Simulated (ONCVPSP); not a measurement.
Scattering properties, ONCV potential for niobium (Nb)

Nb (Z = 41), optimised norm-conserving Vanderbilt (ONCV), made with ONCVPSP 4.0.1 (PBEsol, scalar-relativistic). Core [Ar] 3d10, reference 4s2 4p6 4d3 5s2. Waves: 4s+5s: rc 1.70 bohr, ncon 4, nbas 7, qcut 5.8 1/bohr, 2 projectors; 4p: rc 1.60 bohr, ncon 4, nbas 8, qcut 9.7 1/bohr, 3 projectors, debl 2.9 Ha; 4d: rc 2.10 bohr, ncon 4, nbas 8, qcut 7.4 1/bohr, 3 projectors, debl 1.2 Ha; f scattering state at 0.28 Ha: rc 1.65 bohr, ncon 4, nbas 7, qcut 6.3 1/bohr, 1 projector. Local part: polynomial inside 1.20 bohr (lpopt 5, dvloc0 3 Ha). Core correction: Teter function, fcfact 1.75, rcfact 1.7.

The phase is arctan(r·R′/R) of the radial function R(r), unwrapped; energies in Ha, scanned from -4 to 5 Ha. A pole is an energy at which the radial function vanishes at the test radius. The pseudo phase is shifted by a multiple of π to meet the all-electron one at the reference energy, and phase errors are pseudo minus all-electron; the curves can meet again beyond the range given. Levels narrower than the energy grid can be missing from the lists of poles.

```
channel  radius (bohr)  reference energy (Ha)  poles, all-electron  poles, pseudo  unbroken range about the reference energy with phases within 0.05 rad  phase error 1 Ha above the reference energy (rad)
      s           1.73                  -0.17                -1.63          -1.63                                                        the whole range                                             -0.001
      p           1.62                  -1.35                -0.11          -0.11                                                        the whole range                                             -0.000
      d           2.13                  -0.17                 0.52           0.52                                                        the whole range                                             +0.000
      f           1.68                   0.28                 3.36           3.61                                                              below 3.9                                             +0.010
```

Phases in the s channel:

| E (Ha) | all-electron | pseudo |
| --- | --- | --- |
| -3.98 | 1.118 | 1.118 |
| -3.50 | 0.939 | 0.939 |
| -3.02 | 0.362 | 0.362 |
| -2.54 | -0.935 | -0.935 |
| -2.06 | -1.413 | -1.413 |
| -1.58 | -1.583 | -1.583 |
| -1.10 | -1.682 | -1.682 |
| -0.62 | -1.763 | -1.763 |
| -0.14 | -1.849 | -1.849 |
| 0.34 | -1.962 | -1.962 |
| 0.82 | -2.144 | -2.144 |
| 1.30 | -2.502 | -2.505 |
| 1.78 | -3.200 | -3.211 |
| 2.26 | -3.876 | -3.889 |
| 2.74 | -4.213 | -4.224 |
| 3.22 | -4.380 | -4.391 |
| 3.70 | -4.477 | -4.489 |
| 4.18 | -4.541 | -4.554 |
| 4.66 | -4.587 | -4.603 |

Run time: the ONCVPSP run behind this needed 6.8 s of wall time on one thread (processor not recorded).
